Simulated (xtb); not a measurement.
A run for xtb: GFN2-xTB on H (SMILES [H]).

```
$ xtb mol.xyz --gfn 2 --sp --chrg 0 --uhf 1
1

H      0.00000000     0.00000000     0.00000000
```

Output:

```
[...]
           -------------------------------------------------
          |                Calculation Setup                |
           -------------------------------------------------



           -------------------------------------------------
          |                 G F N 2 - x T B                 |
           -------------------------------------------------

        Reference                      10.1021/acs.jctc.8b01176
      * Hamiltonian:
        H0-scaling (s, p, d)           1.850000    2.230000    2.230000
        zeta-weighting                 0.500000
      * Dispersion:
        s8                             2.700000
        a1                             0.520000
        a2                             5.000000
        s9                             5.000000
      * Repulsion:
        kExp                           1.500000    1.000000
        rExp                           1.000000
      * Coulomb:
        alpha                          2.000000
        third order                    shell-resolved
        anisotropic                    true
        a3                             3.000000
        a5                             4.000000
        cn-shift                       1.200000
        cn-exp                         4.000000
        max-rad                        5.000000


          ...................................................
          :                      SETUP                      :
          :.................................................:
          :  # basis functions                   1          :
          :  # atomic orbitals                   1          :
          :  # shells                            1          :
          :  # electrons                         1          :
          :  max. iterations                   250          :
          :  Hamiltonian                  GFN2-xTB          :
          :  restarted?                      false          :
          :  GBSA solvation                  false          :
          :  PC potential                    false          :
          :  electronic temp.          300.0000000     K    :
          :  accuracy                    1.0000000          :
          :  -> integral cutoff          0.2500000E+02      :
          :  -> integral neglect         0.1000000E-07      :
          :  -> SCF convergence          0.1000000E-05 Eh   :
          :  -> wf. convergence          0.1000000E-03 e    :
          :  Broyden damping             0.4000000          :
          :  net charge                          0          :
          :  unpaired electrons                  1          :
          ...................................................

 iter      E             dE          RMSdq      gap      omega  full diag
   1     -0.3934828 -0.393483E+00  0.285E-16    0.00       0.0  T
   2     -0.3934828  0.000000E+00  0.228E-16    0.00       0.0  T
   3     -0.3934828  0.000000E+00  0.175E-16    0.00       0.0  T

   *** convergence criteria satisfied after 3 iterations ***

         #    Occupation            Energy/Eh            Energy/eV
      -------------------------------------------------------------
         1        1.0000           -0.3934828             -10.7072 (HOMO)
      -------------------------------------------------------------
                  HL-Gap            0.3934828 Eh           10.7072 eV
             Fermi-level                  NaN Eh               NaN eV

 SCC (total)                   0 d,  0 h,  0 min,  0.002 sec
 SCC setup                      ...        0 min,  0.000 sec (  8.871%)
 Dispersion                     ...        0 min,  0.000 sec (  2.215%)
 classical contributions        ...        0 min,  0.000 sec (  0.359%)
Note: The following floating-point exceptions are signalling: IEEE_INVALID_FLAG IEEE_DENORMAL
normal termination of xtb
 integral evaluation            ...        0 min,  0.000 sec (  3.841%)
 iterations                     ...        0 min,  0.001 sec ( 44.772%)
 molecular gradient             ...        0 min,  0.000 sec ( 20.100%)
 printout                       ...        0 min,  0.000 sec ( 19.036%)

         :::::::::::::::::::::::::::::::::::::::::::::::::::::
         ::                     SUMMARY                     ::
         :::::::::::::::::::::::::::::::::::::::::::::::::::::
         :: total energy              -0.393482763936 Eh    ::
         :: gradient norm              0.000000000000 Eh/a0 ::
         :: HOMO-LUMO gap              0.000000000000 eV    ::
         ::.................................................::
         :: SCC energy                -0.393482763936 Eh    ::
         :: -> isotropic ES            0.000000000000 Eh    ::
         :: -> anisotropic ES          0.000000000000 Eh    ::
         :: -> anisotropic XC          0.000000000000 Eh    ::
         :: -> dispersion              0.000000000000 Eh    ::
         :: repulsion energy           0.000000000000 Eh    ::
         :: add. restraining           0.000000000000 Eh    ::
         :: total charge              -0.000000000000 e     ::
         :::::::::::::::::::::::::::::::::::::::::::::::::::::

           -------------------------------------------------
          |                Property Printout                |
           -------------------------------------------------

    * Orbital Energies and Occupations

         #    Occupation            Energy/Eh            Energy/eV
      -------------------------------------------------------------
         1        1.0000           -0.3934828             -10.7072 (HOMO)
      -------------------------------------------------------------
                  HL-Gap            0.3934828 Eh           10.7072 eV
             Fermi-level                  NaN Eh               NaN eV

     #   Z          covCN         q      C6AA      α(0)
     1   1 H        0.000    -0.000     7.620     5.048

 Mol. C6AA /au·bohr⁶  :          7.620475
 Mol. C8AA /au·bohr⁸  :         92.118965
 Mol. α(0) /au        :          5.047619


Wiberg/Mayer (AO) data.
largest (>0.10) Wiberg bond orders for each atom

 ---------------------------------------------------------------------------
     #   Z sym  total        # sym  WBO       # sym  WBO       # sym  WBO
 ---------------------------------------------------------------------------
     1   1 H    0.000
 ---------------------------------------------------------------------------


molecular dipole:
                 x           y           z       tot (Debye)
 q only:        0.000       0.000       0.000
   full:        0.000       0.000       0.000       0.000
molecular quadrupole (traceless):
                xx          xy          yy          xz          yz          zz
 q only:        0.000       0.000       0.000       0.000       0.000       0.000
  q+dip:        0.000       0.000       0.000       0.000       0.000       0.000
   full:        0.000       0.000       0.000       0.000       0.000       0.000


           -------------------------------------------------
          | TOTAL ENERGY               -0.393482763936 Eh   |
          | GRADIENT NORM               0.000000000000 Eh/α |
          | HOMO-LUMO GAP              10.707211000000 eV   |
           -------------------------------------------------

------------------------------------------------------------------------
------------------------------------------------------------------------
 total:
 SCF:
```

The run finished. With a single basis function there is no LUMO, so the printed HOMO-LUMO gaps (10.7072 eV and 0) and the NaN Fermi level have no physical meaning: 10.7072 eV is just the orbital energy with its sign turned.

Cost: about 0.06 core-seconds (a rough figure).
